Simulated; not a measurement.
Ta(C5H4Me)2(SH)2 (C₁₂H₁₆S₂Ta). Total charge 0; doublet. Geometry PBE-D4/def2-SVP; atoms count from 1.

| atom | x (Å) | y (Å) | z (Å) |
| --- | --- | --- | --- |
| C1 | 0.257 | -1.958 | 1.350 |
| C2 | 0.772 | -2.065 | 2.750 |
| C3 | -1.086 | -1.632 | 0.949 |
| C4 | -1.169 | -1.712 | -0.468 |
| C5 | 0.125 | -2.070 | -0.966 |
| C6 | 1.000 | -2.220 | 0.148 |
| C7 | -1.028 | 1.662 | -1.239 |
| C8 | -2.485 | 1.861 | -0.949 |
| C9 | 0.055 | 2.454 | -0.713 |
| C10 | 1.276 | 2.013 | -1.286 |
| C11 | 0.993 | 0.916 | -2.153 |
| C12 | -0.431 | 0.720 | -2.143 |
| S13 | -0.538 | 1.153 | 2.141 |
| S14 | 2.534 | 0.505 | 1.173 |
| Ta15 | 0.345 | 0.133 | 0.045 |
| H16 | 1.829 | -1.734 | 2.797 |
| H17 | 0.713 | -3.116 | 3.105 |
| H18 | 0.186 | -1.423 | 3.434 |
| H19 | -1.908 | -1.378 | 1.630 |
| H20 | -2.066 | -1.520 | -1.070 |
| H21 | 0.398 | -2.202 | -2.020 |
| H22 | 2.062 | -2.487 | 0.107 |
| H23 | -3.077 | 0.957 | -1.196 |
| H24 | -2.897 | 2.702 | -1.547 |
| H25 | -2.637 | 2.094 | 0.124 |
| H26 | -0.053 | 3.253 | 0.028 |
| H27 | 2.269 | 2.407 | -1.048 |
| H28 | 1.722 | 0.359 | -2.753 |
| H29 | -0.979 | -0.009 | -2.751 |
| H30 | 0.418 | 2.102 | 2.371 |
| H31 | 3.400 | 0.232 | 0.149 |

In the def2 sets Ta takes a core potential; there is no spin–orbit coupling. Single mean-field runs in def2-TZVP are fitted with def2-universal-jkfit.

**Question.** Estimate the Mulliken populations of the heavy atoms from the PBE0/def2-TZVP orbitals of the program.

**Answer.** 
```json
{"atom": "C1", "charge (e)": "0.10", "spin (α − β)": "0.04", "d electrons": "–"}
{"atom": "C2", "charge (e)": "-0.38", "spin (α − β)": "-0.01", "d electrons": "–"}
{"atom": "C3", "charge (e)": "-0.17", "spin (α − β)": "-0.01", "d electrons": "–"}
{"atom": "C4", "charge (e)": "-0.18", "spin (α − β)": "-0.02", "d electrons": "–"}
{"atom": "C5", "charge (e)": "-0.15", "spin (α − β)": "-0.02", "d electrons": "–"}
{"atom": "C6", "charge (e)": "-0.13", "spin (α − β)": "-0.01", "d electrons": "–"}
{"atom": "C7", "charge (e)": "0.09", "spin (α − β)": "0.06", "d electrons": "–"}
{"atom": "C8", "charge (e)": "-0.42", "spin (α − β)": "-0.01", "d electrons": "–"}
{"atom": "C9", "charge (e)": "-0.12", "spin (α − β)": "0.00", "d electrons": "–"}
{"atom": "C10", "charge (e)": "-0.07", "spin (α − β)": "-0.02", "d electrons": "–"}
{"atom": "C11", "charge (e)": "-0.12", "spin (α − β)": "0.00", "d electrons": "–"}
{"atom": "C12", "charge (e)": "-0.21", "spin (α − β)": "-0.01", "d electrons": "–"}
{"atom": "S13", "charge (e)": "-0.48", "spin (α − β)": "0.01", "d electrons": "–"}
{"atom": "S14", "charge (e)": "-0.46", "spin (α − β)": "-0.02", "d electrons": "–"}
{"atom": "Ta15", "charge (e)": "0.38", "spin (α − β)": "0.95", "d electrons": "3.21"}
```
Mulliken values depend strongly on the basis.

**Question.** Where does the spin sit?

**Answer.** Summed by element: C 0.00, S -0.01, Ta 0.95, H 0.06, of 1 unpaired in all. Largest on single atoms: Ta15 0.95, C7 0.06, C1 0.04.

**Question.** And the Mayer bond orders between heavy atoms (over 0.3)?

**Answer.** C1–Ta15 0.30 (2.47 Å); C3–Ta15 0.39 (2.45 Å); C4–Ta15 0.36 (2.44 Å); C5–Ta15 0.36 (2.43 Å); C6–Ta15 0.39 (2.44 Å); C7–Ta15 0.39 (2.42 Å); C9–Ta15 0.35 (2.46 Å); C10–Ta15 0.33 (2.48 Å); C11–Ta15 0.41 (2.42 Å); C12–Ta15 0.40 (2.40 Å); S13–Ta15 1.07 (2.49 Å); S14–Ta15 1.09 (2.49 Å); C1–C2 0.94 (1.50 Å); C1–C3 1.21 (1.44 Å); C1–C6 1.21 (1.44 Å); C3–C4 1.28 (1.42 Å); C4–C5 1.19 (1.43 Å); C5–C6 1.28 (1.42 Å); C7–C8 0.92 (1.50 Å); C7–C9 1.17 (1.44 Å); C7–C12 1.19 (1.44 Å); C9–C10 1.31 (1.42 Å); C10–C11 1.26 (1.43 Å); C11–C12 1.17 (1.44 Å).
